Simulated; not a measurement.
The gradient vanishes at this geometry of BH2O2 (point group Cs).

```xyz
5

O      0.9979     0.4681    -0.8029
B      0.0016    -0.3832    -0.4756
O     -0.7359    -0.2820     0.6704
H      1.1464     1.1730    -0.1378
H     -1.4099    -0.9759     0.7459
```
Charge 0, spin multiplicity 2.

Q: Minimum or saddle, according to PBE/def2-TZVP, unrestricted as run?

A: Minimum. Harmonic wavenumbers (cm⁻¹): 433, 441, 555, 924, 934, 1165 (the lowest ones). Another start of this set ends 0.85 kcal/mol lower at this level (same bonds; that end against this one: another conformation, H–O–B–O torsions 180° against 0/180°; C2v). At this point <S²> = 0.75.
